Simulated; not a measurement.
The gradient vanishes at this geometry of C2H7AlO (drawn as C[O][AlH][CH3]) (point group Cs).

```xyz
11

C     -2.2284    -0.1757     0.0181
O     -0.8562    -0.4344     0.0186
Al     0.5183     0.5509    -0.0197
C      2.2602    -0.3068    -0.0031
H     -2.6918    -0.5885     0.9208
H     -2.4562     0.8978    -0.0186
H     -2.7027    -0.6514    -0.8473
H      0.2871     2.1229    -0.0672
H      2.8524     0.0224     0.8568
H      2.1806    -1.3953     0.0371
H      2.8366    -0.0417    -0.8955
```
Charge 0, spin multiplicity 1.

Task: Minimum or saddle, according to PBE0/def2-TZVP, restricted as run?

Result: Minimum. Vibrational wavenumbers (cm⁻¹): 44, 105, 117, 124, 221, 428 (the lowest ones).
